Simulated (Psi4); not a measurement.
H₂P, charge +1, singlet, at a GFN2-xTB geometry (a state made from the parent by changing its charge), with bond 2-1 at 2.0 times its length. Base run: PBE/def2-SVP in Psi4.

Geometry (Å):
```xyz
3

P      0.0030    -0.0009     0.1136
H     -0.0474     2.0901    -1.8020
H     -0.0226    -1.0316    -0.8600
```
Charge +1, spin multiplicity 1.
All else is at Psi4's defaults (density fitting).
Base energy -341.73649 Eh.

The base run was repeated with changes; each row names its change, and settings that it needs were set with it.

```csv
change,ΔE vs base (µEh),SCF cycles,grid points,basis functions,outcome
base,0.0,9,65213,28,converged
level_shift = 1.0,0.0,9,65213,28,converged
dft_spherical_points = 110,12.3,9,23857,28,converged
d_convergence = 1e-4,0.0,8,65213,28,converged
scf_type = mem_df,0.0,9,65213,28,converged
dft_radial_points = 99,0.0,9,85750,28,converged
diis_max_vecs = 15,0.0,9,65213,28,converged
scf_initial_accelerator = ediis,0.0,9,65213,28,converged
dft_radial_points = 150,0.0,9,129707,28,converged
damping_percentage = 50,-,-,-,28,not converged
cholesky_tolerance = 1e-3 (with scf_type cd),-453,9,65213,28,converged
basis_guess = sto-3g,0.0,13,65213,28,converged
scf_type = dfdirj+link,0.0,9,65213,28,converged
```
